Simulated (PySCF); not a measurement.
PySCF input for Zn(Et)(SH) (C2H6SZn), SMILES C[CH2][Zn][SH], ωB97X/def2-TZVP. Geometry optimised at PBE-D3(BJ)/def2-SVP. The isomer is the one that the SMILES or the coordinates give; other isomers of the formula were not compared. One conformer was computed; it need not be the lowest.

```python
import numpy as np
from pyscf import gto, scf, dft, lo
from pyscf.data import radii
from pyscf.prop.polarizability import rks as pol

mol = gto.M(
    atom='''
    Zn    0.06171336   -0.00512515    0.18325006
    C     0.77089770   -1.66288874   -0.56635116
    C     0.51722864   -1.85939587   -2.06656524
    H     0.33226657   -2.50134161    0.01835494
    H     1.86082353   -1.68395123   -0.34622985
    H     0.97284408   -1.05341710   -2.67854163
    H    -0.56520863   -1.87477392   -2.31105369
    H     0.94236255   -2.81901324   -2.43476773
    S    -0.71915584    1.87630055    1.01640556
    H    -1.61675379    1.19915058    1.78974577
    ''',
    basis='def2-TZVP',
    charge=0,
    spin=0,
    max_memory=1600,
    verbose=4,
)
mf = dft.RKS(mol, xc='wb97x').density_fit(auxbasis='def2-universal-jkfit')
mf.grids.level = 3
mf.conv_tol = 1e-10
mf.max_cycle = 100
mf.kernel()
mf.analyze()

# [left out here: the lines that compute and print the populations, bond orders and multipoles]
```

Program output:

```
[...]
MO #94  energy= 1.60695730867608   occ= 0
MO #95  energy= 1.61874074001486   occ= 0
MO #96  energy= 1.62948783713718   occ= 0
MO #97  energy= 1.65509228709759   occ= 0
MO #98  energy= 1.66182107039326   occ= 0
MO #99  energy= 1.67200985204148   occ= 0
MO #100 energy= 1.68289650110661   occ= 0
MO #101 energy= 1.70450699466383   occ= 0
MO #102 energy= 1.72848378692445   occ= 0
MO #103 energy= 1.73187032706042   occ= 0
MO #104 energy= 1.78523646107644   occ= 0
MO #105 energy= 1.82373986850447   occ= 0
MO #106 energy= 1.8346258843663    occ= 0
MO #107 energy= 1.8595323711075    occ= 0
MO #108 energy= 1.8805433711481    occ= 0
MO #109 energy= 1.89304137179279   occ= 0
MO #110 energy= 1.89633208706276   occ= 0
MO #111 energy= 1.93481145027232   occ= 0
MO #112 energy= 1.96990548923897   occ= 0
MO #113 energy= 2.00435367572594   occ= 0
MO #114 energy= 2.01254064250762   occ= 0
MO #115 energy= 2.03259861236853   occ= 0
MO #116 energy= 2.06194398262437   occ= 0
MO #117 energy= 2.11872248547397   occ= 0
MO #118 energy= 2.17276190255774   occ= 0
MO #119 energy= 2.26716113404386   occ= 0
MO #120 energy= 2.28489290555128   occ= 0
MO #121 energy= 2.31531860534887   occ= 0
MO #122 energy= 2.3375143126441    occ= 0
MO #123 energy= 2.4186461348691    occ= 0
MO #124 energy= 2.41951725851199   occ= 0
MO #125 energy= 2.45511911539874   occ= 0
MO #126 energy= 2.4616092050812    occ= 0
MO #127 energy= 2.51085333208417   occ= 0
MO #128 energy= 2.51445508855261   occ= 0
MO #129 energy= 2.54526064469092   occ= 0
MO #130 energy= 2.61187130075892   occ= 0
MO #131 energy= 2.62134772083772   occ= 0
MO #132 energy= 2.65383941364451   occ= 0
MO #133 energy= 2.6613340043796    occ= 0
MO #134 energy= 2.67863255079648   occ= 0
MO #135 energy= 2.72308063819622   occ= 0
MO #136 energy= 2.77585013515158   occ= 0
MO #137 energy= 2.8013334584857    occ= 0
MO #138 energy= 2.87854058553943   occ= 0
MO #139 energy= 2.98819951273488   occ= 0
MO #140 energy= 3.02821027464021   occ= 0
MO #141 energy= 3.07366068522245   occ= 0
MO #142 energy= 3.15618587835293   occ= 0
MO #143 energy= 3.18016531578974   occ= 0
MO #144 energy= 3.19629702043622   occ= 0
MO #145 energy= 3.30168251745204   occ= 0
MO #146 energy= 3.30711095534675   occ= 0
MO #147 energy= 3.33032318569956   occ= 0
MO #148 energy= 3.36749666767224   occ= 0
MO #149 energy= 3.40393441078733   occ= 0
MO #150 energy= 3.48664102284283   occ= 0
MO #151 energy= 3.51327420166182   occ= 0
MO #152 energy= 3.57790948814275   occ= 0
MO #153 energy= 3.68620420583547   occ= 0
MO #154 energy= 3.8208828362954    occ= 0
MO #155 energy= 3.89282140724997   occ= 0
MO #156 energy= 3.97520444519207   occ= 0
MO #157 energy= 3.99784855319958   occ= 0
MO #158 energy= 4.07251085779838   occ= 0
MO #159 energy= 4.27957861040398   occ= 0
MO #160 energy= 4.3344572078103    occ= 0
MO #161 energy= 4.38534352068949   occ= 0
MO #162 energy= 4.44099255913187   occ= 0
MO #163 energy= 4.4883741601531    occ= 0
MO #164 energy= 4.60529197917809   occ= 0
MO #165 energy= 4.86315542787876   occ= 0
MO #166 energy= 4.89606545524248   occ= 0
MO #167 energy= 4.90764967299957   occ= 0
MO #168 energy= 5.06549442138573   occ= 0
MO #169 energy= 5.08465282543948   occ= 0
MO #170 energy= 5.63528498474869   occ= 0
MO #171 energy= 6.59576989746306   occ= 0
MO #172 energy= 6.59582346602141   occ= 0
MO #173 energy= 6.60650779495833   occ= 0
MO #174 energy= 6.60724851690564   occ= 0
MO #175 energy= 6.62915009420316   occ= 0
MO #176 energy= 6.63353749483071   occ= 0
MO #177 energy= 6.72441561878319   occ= 0
MO #178 energy= 8.97705503724398   occ= 0
MO #179 energy= 9.04514256415062   occ= 0
MO #180 energy= 9.27474704389671   occ= 0
MO #181 energy= 18.6864532962419   occ= 0
MO #182 energy= 22.2709252715954   occ= 0
MO #183 energy= 22.3066247642754   occ= 0
 ** Mulliken pop on meta-lowdin orthogonal AOs  **
 ** Mulliken pop  **
pop of  0 Zn 1s           1.99998
pop of  0 Zn 2s           1.99974
pop of  0 Zn 3s           1.99931
pop of  0 Zn 4s           0.90291
pop of  0 Zn 5s           0.00812
pop of  0 Zn 6s           0.00099
pop of  0 Zn 2px          1.99997
pop of  0 Zn 2py          1.99997
pop of  0 Zn 2pz          1.99997
pop of  0 Zn 3px          1.99993
pop of  0 Zn 3py          1.99994
pop of  0 Zn 3pz          1.99993
pop of  0 Zn 4px          0.01568
pop of  0 Zn 4py          0.01830
pop of  0 Zn 4pz          0.01647
pop of  0 Zn 5px          0.00374
pop of  0 Zn 5py          0.01316
pop of  0 Zn 5pz          0.00435
pop of  0 Zn 6px          0.00030
pop of  0 Zn 6py          0.00017
pop of  0 Zn 6pz          0.00026
pop of  0 Zn 3dxy         1.98163
pop of  0 Zn 3dyz         1.97979
pop of  0 Zn 3dz^2        1.99323
pop of  0 Zn 3dxz         1.99471
pop of  0 Zn 3dx2-y2      1.98289
pop of  0 Zn 4dxy         0.00106
pop of  0 Zn 4dyz         0.00116
pop of  0 Zn 4dz^2        0.00079
pop of  0 Zn 4dxz         0.00051
pop of  0 Zn 4dx2-y2      0.00091
pop of  0 Zn 5dxy         0.00152
pop of  0 Zn 5dyz         0.00157
pop of  0 Zn 5dz^2        0.00154
pop of  0 Zn 5dxz         0.00145
pop of  0 Zn 5dx2-y2      0.00120
pop of  0 Zn 6dxy         0.00038
pop of  0 Zn 6dyz         0.00044
pop of  0 Zn 6dz^2        0.00046
pop of  0 Zn 6dxz         0.00027
pop of  0 Zn 6dx2-y2      0.00037
pop of  0 Zn 4f-3         0.00000
pop of  0 Zn 4f-2         0.00000
pop of  0 Zn 4f-1         0.00000
pop of  0 Zn 4f+0         0.00000
pop of  0 Zn 4f+1         0.00000
pop of  0 Zn 4f+2         0.00000
pop of  0 Zn 4f+3         0.00000
pop of  1 C 1s            1.99991
pop of  1 C 2s            1.11740
pop of  1 C 3s            0.00468
pop of  1 C 4s            0.00160
pop of  1 C 5s            0.00027
pop of  1 C 2px           1.15297
pop of  1 C 2py           1.29177
pop of  1 C 2pz           1.06006
pop of  1 C 3px           0.00279
pop of  1 C 3py           0.00940
pop of  1 C 3pz           0.00272
pop of  1 C 4px           0.00037
pop of  1 C 4py           0.00060
pop of  1 C 4pz           0.00061
pop of  1 C 3dxy          0.00144
pop of  1 C 3dyz          0.00224
pop of  1 C 3dz^2         0.00126
pop of  1 C 3dxz          0.00094
pop of  1 C 3dx2-y2       0.00161
pop of  1 C 4dxy          0.00037
pop of  1 C 4dyz          0.00063
pop of  1 C 4dz^2         0.00025
pop of  1 C 4dxz          0.00016
pop of  1 C 4dx2-y2       0.00049
pop of  1 C 4f-3          0.00002
pop of  1 C 4f-2          0.00007
pop of  1 C 4f-1          0.00008
pop of  1 C 4f+0          0.00053
pop of  1 C 4f+1          0.00018
pop of  1 C 4f+2          0.00006
pop of  1 C 4f+3          0.00052
pop of  2 C 1s            1.99991
pop of  2 C 2s            1.02372
pop of  2 C 3s            0.00201
pop of  2 C 4s            0.00094
pop of  2 C 5s            0.00005
pop of  2 C 2px           1.11769
pop of  2 C 2py           1.12179
pop of  2 C 2pz           1.03202
pop of  2 C 3px           0.00169
pop of  2 C 3py           0.00147
pop of  2 C 3pz           0.00235
pop of  2 C 4px           0.00014
pop of  2 C 4py           0.00027
pop of  2 C 4pz           0.00050
pop of  2 C 3dxy          0.00060
pop of  2 C 3dyz          0.00108
pop of  2 C 3dz^2         0.00128
pop of  2 C 3dxz          0.00048
pop of  2 C 3dx2-y2       0.00112
pop of  2 C 4dxy          0.00010
pop of  2 C 4dyz          0.00018
pop of  2 C 4dz^2         0.00009
pop of  2 C 4dxz          0.00014
pop of  2 C 4dx2-y2       0.00016
pop of  2 C 4f-3          0.00001
pop of  2 C 4f-2          0.00008
pop of  2 C 4f-1          0.00016
pop of  2 C 4f+0          0.00068
pop of  2 C 4f+1          0.00017
pop of  2 C 4f+2          0.00006
pop of  2 C 4f+3          0.00075
pop of  3 H 1s            0.89301
pop of  3 H 2s            0.00320
pop of  3 H 3s            0.00184
pop of  3 H 2px           0.00019
pop of  3 H 2py           0.00054
pop of  3 H 2pz           0.00025
pop of  4 H 1s            0.89212
pop of  4 H 2s            0.00323
pop of  4 H 3s            0.00186
pop of  4 H 2px           0.00073
pop of  4 H 2py           0.00017
pop of  4 H 2pz           0.00007
pop of  5 H 1s            0.89272
pop of  5 H 2s            0.00327
pop of  5 H 3s            0.00189
pop of  5 H 2px           0.00019
pop of  5 H 2py           0.00039
pop of  5 H 2pz           0.00032
pop of  6 H 1s            0.89257
pop of  6 H 2s            0.00330
pop of  6 H 3s            0.00189
pop of  6 H 2px           0.00075
pop of  6 H 2py           0.00005
pop of  6 H 2pz           0.00009
pop of  7 H 1s            0.89201
pop of  7 H 2s            0.00355
pop of  7 H 3s            0.00204
pop of  7 H 2px           0.00015
pop of  7 H 2py           0.00060
pop of  7 H 2pz           0.00013
pop of  8 S 1s            1.99999
pop of  8 S 2s            1.99972
pop of  8 S 3s            1.79329
pop of  8 S 4s            0.00747
pop of  8 S 5s            0.00018
pop of  8 S 2px           1.99989
pop of  8 S 2py           1.99989
pop of  8 S 2pz           1.99990
pop of  8 S 3px           1.56747
pop of  8 S 3py           1.63293
pop of  8 S 3pz           1.64733
pop of  8 S 4px           0.00573
pop of  8 S 4py           0.00179
pop of  8 S 4pz           0.00567
pop of  8 S 5px           0.00028
pop of  8 S 5py           0.00131
pop of  8 S 5pz           0.00030
pop of  8 S 6px           0.00032
pop of  8 S 6py           0.00010
pop of  8 S 6pz           0.00037
pop of  8 S 3dxy          0.01102
pop of  8 S 3dyz          0.01062
pop of  8 S 3dz^2         0.00266
pop of  8 S 3dxz          0.00387
pop of  8 S 3dx2-y2       0.00757
pop of  8 S 4dxy          0.00073
pop of  8 S 4dyz          0.00086
pop of  8 S 4dz^2         0.00033
pop of  8 S 4dxz          0.00031
pop of  8 S 4dx2-y2       0.00093
pop of  8 S 4f-3          0.00010
pop of  8 S 4f-2          0.00062
pop of  8 S 4f-1          0.00009
pop of  8 S 4f+0          0.00022
pop of  8 S 4f+1          0.00032
pop of  8 S 4f+2          0.00032
pop of  8 S 4f+3          0.00016
pop of  9 H 1s            0.89223
pop of  9 H 2s            0.00679
pop of  9 H 3s            0.00092
pop of  9 H 2px           0.00224
pop of  9 H 2py           0.00144
pop of  9 H 2pz           0.00188
 [note: PySCF takes these on meta-Lowdin orbitals]
 ** Mulliken atomic charges  **
charge of    0Zn =      1.07091
charge of    1C =     -0.65599
charge of    2C =     -0.31166
charge of    3H =      0.10097
charge of    4H =      0.10181
charge of    5H =      0.10123
charge of    6H =      0.10135
charge of    7H =      0.10153
charge of    8S =     -0.70464
charge of    9H =      0.09450
Dipole moment(X, Y, Z, Debye):  0.23799, -1.98838, -0.28894
Mulliken charges [ 0.3985 -0.3436 -0.3769  0.1102  0.1119  0.1128  0.1137  0.1156 -0.3877
  0.1456] spin [0. 0. 0. 0. 0. 0. 0. 0. 0. 0.]
lowdin charges [ 0.1943 -0.5187 -0.3475  0.1379  0.1383  0.1199  0.1201  0.1146 -0.0202
  0.0612] spin [0. 0. 0. 0. 0. 0. 0. 0. 0. 0.]
meta_lowdin charges [ 1.0709 -0.656  -0.3117  0.101   0.1018  0.1012  0.1013  0.1015 -0.7046
  0.0945] spin [0. 0. 0. 0. 0. 0. 0. 0. 0. 0.]
IAO charges [ 1.1916 -0.7743 -0.3943  0.1277  0.1287  0.1288  0.129   0.1279 -0.7503
  0.0853] spin [0. 0. 0. 0. 0. 0. 0. 0. 0. 0.]
bond order Zn1-C2: Mayer 0.911, Wiberg (Lowdin) 1.032
bond order Zn1-C3: Mayer 0.034, Wiberg (Lowdin) 0.153
bond order C2-C3: Mayer 0.989, Wiberg (Lowdin) 1.359
bond order C2-H4: Mayer 0.968, Wiberg (Lowdin) 0.865
bond order C2-H5: Mayer 0.968, Wiberg (Lowdin) 0.865
bond order C3-H6: Mayer 0.979, Wiberg (Lowdin) 0.908
bond order C3-H7: Mayer 0.979, Wiberg (Lowdin) 0.908
bond order C3-H8: Mayer 0.977, Wiberg (Lowdin) 0.910
bond order Zn1-S9: Mayer 1.099, Wiberg (Lowdin) 1.587
bond order Zn1-H10: Mayer 0.017, Wiberg (Lowdin) 0.110
bond order S9-H10: Mayer 0.944, Wiberg (Lowdin) 1.003
dipole / D [ 0.238  -1.9884 -0.2889] traceless quadrupole (Buckingham) / D A [[ 4.2672  3.6466 -2.3231]
 [ 3.6466 -6.4207 -4.7381]
 [-2.3231 -4.7381  2.1535]]
ESP charges [ 0.4416 -0.0802  0.0028 -0.0221 -0.0162  0.0065 -0.0248  0.0055 -0.4613
  0.1483]
Isotropic polarizability 69.4892518969
Polarizability anisotropy 17.8424331626
 [note: PySCF takes this from the diagonal elements alone, so it depends on the orientation. The off-diagonal elements here are large (xy -10.58, xz -5.89, yz 14.90 bohr^3), and the molecule's rotation-invariant anisotropy is much larger]
```

The run converged.
